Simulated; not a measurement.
Ligand exchange: C4H10 + BH2I → C3H7I + BH2(CH3)

Species: C4H10 (isobutane) `CC(C)C`, singlet; BH2I `BI`, singlet; C3H7I (2-iodopropane) `CC(C)I`, singlet; BH2(CH3), singlet. The partners trade CH3 for I: C–CH3 and B–I bonds give way to C–I and B–CH3.

Shapes, held fixed at every level: PBE0-D4/def2-TZVP. Programs: an electronic-structure code. The zero-point and thermal change to 298 K, harmonic and unscaled (PBE0-D4/def2-TZVP), is -4.6 kJ/mol.

(1) Estimate ΔH(298 K) of this reaction.

## Answers

(1) The highest level, CCSD(T)/def2-TZVPP, gives ΔH(298 K) = +63.2 kJ/mol; the levels span +58.7 to +77.6. The column of differences is taken from that level and isn't an error. No measured value is set beside it here. For atoms past krypton def2 sets carry core potentials with scalar relativity. Outer-core shells of I are correlated, in sets that cover them unevenly. Core time is wall time times threads, on shared x86 and Arm servers, and rough.

| level | kind | ΔH(298 K) (kJ/mol) | less CCSD(T)/def2-TZVPP | core time (sum over the molecules) |
| --- | --- | --- | --- | --- |
| HF/def2-TZVPP | Hartree–Fock | +63.5 | +0.3 | – |
| SPW92/def2-TZVPP | LDA | +61.5 | -1.7 | 10 s |
| wB97X-V/def2-TZVPP | range-separated hybrid | +59.4 | -3.8 | 53 s |
| B2PLYP/def2-TZVPP | double hybrid | +58.7 | -4.5 | 39 s |
| CCSD(T)/def2-SVP | coupled cluster or CI | +77.6 | +14.4 | 34 s |
| CCSD/def2-TZVPP | coupled cluster or CI | +63.7 | +0.5 | – |
| CCSD(T)/def2-TZVPP | coupled cluster or CI | +63.2 | 0.0 | 13 min |

Timing: 24 timed runs behind this (inputs of 4 to 14 atoms) took 0.35 s to 2.6 min of wall time each (median 3 s), on 2 to 4 threads of various Arm Neoverse and Intel Xeon processors (where recorded). For example: CCSD(T)/def2-SVP single point (4 runs), 0.45 to 5.5 s each; PBE0-D4/def2-TZVP vibrational analysis (4 runs), 7.5 s to 2 min each. The times give a sense of scale, and aren't a controlled comparison. Some hosts were shared with other jobs. The program was a development build.
